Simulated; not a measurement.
Results of a calculation; reference values are marked as such.
Isoelectronic series with 42 electrons, all held in the configuration [Kr] 4d6, which need not be the ground one along the series. Code: a radial shooting solver on a logarithmic mesh with Libxc functionals. Model: scalar-relativistic Kohn-Sham, r2SCAN, spin-polarised, spherical densities, finite nucleus; open shells are filled with parallel spins first (spin-orbit coupling, left out, can overturn this in heavy ions); meta-GGA in the generalised Kohn-Sham scheme; Fermi nuclear charge, rms radius of each element as measured or else 0.836 A^(1/3) + 0.57 fm. Total energies (hartree) and orbital eigenvalues (eV) (* marks an orbital that is empty in some or all of the ions):

ion    E (hartree)     5p up*   5s down*     5s up*    4d down      4d up    4p down
I11+   -7078.16419  -143.5911  -159.5757  -163.3777  -234.8372  -241.9174  -319.1103
Ba14+   -8068.8932  -209.6866  -230.2981  -234.6642  -340.1984  -348.2024  -438.7090
Pr17+   -9132.3867  -286.5064  -312.2324  -317.1601  -461.7682  -470.6807  -575.0679
Sm20+  -10270.0691  -373.9668  -405.3985  -410.8859  -599.3680  -609.1805  -728.1262
Tb23+  -11483.6471  -472.0446  -509.8895  -515.9350  -752.8997  -763.6070  -897.9061
Er26+  -12774.8071  -580.7548  -625.8444  -632.4474  -922.3147  -933.9142  -1084.484
W32+   -15598.4276  -830.2592  -892.9419  -900.6605  -1308.748  -1322.130  -1508.517
Ir35+  -17135.5634  -971.1937  -1044.577  -1052.856  -1525.794  -1540.068  -1746.284
Hg38+  -18759.7881  -1123.035  -1208.666  -1217.506  -1758.770  -1773.938  -2001.465
Bi41+  -20474.1936  -1285.887  -1385.562  -1394.967  -2007.722  -2023.787  -2274.270
Rn44+  -22281.9168  -1459.868  -1575.652  -1585.624  -2272.706  -2289.671  -2564.931
Ac47+  -24187.5294  -1645.102  -1779.430  -1789.974  -2553.783  -2571.652  -2873.693
U50+   -26194.1300  -1841.732  -1997.349  -2008.468  -2851.027  -2869.805  -3200.830
Am53+  -28307.8060  -2049.903  -2230.066  -2241.767  -3164.510  -3184.202  -3546.623
Cf56+  -30534.4734  -2269.774  -2478.285  -2490.574  -3494.312  -3514.925  -3911.376
Md59+  -32879.0262  -2501.519  -2742.685  -2755.568  -3840.525  -3862.067  -4295.423
Rf62+  -35349.1798  -2745.318  -3024.178  -3037.662  -4203.241  -4225.719  -4699.107
Bh65+  -37954.0772  -3001.364  -3323.838  -3337.932  -4582.550  -4605.975  -5122.793
Ds68+  -40701.6309  -3269.865  -3642.704  -3657.419  -4978.563  -5002.945  -5566.879
Lv74+  -46676.8310  -3845.103  -4344.071  -4360.065  -5821.094  -5847.428  -6517.898

Estimate the row of Lu29+.

Answer. E (hartree) -14145.6368; 5p up* -700.1391; 5s down* -753.4521; 5s up* -760.6124; 4d down -1107.596; 4d up -1120.086; 4p down -1287.973.

Time and hardware: 21 timed runs behind this took 0.22 to 0.24 s of wall time each (median 0.23 s), on one thread (processor not recorded).
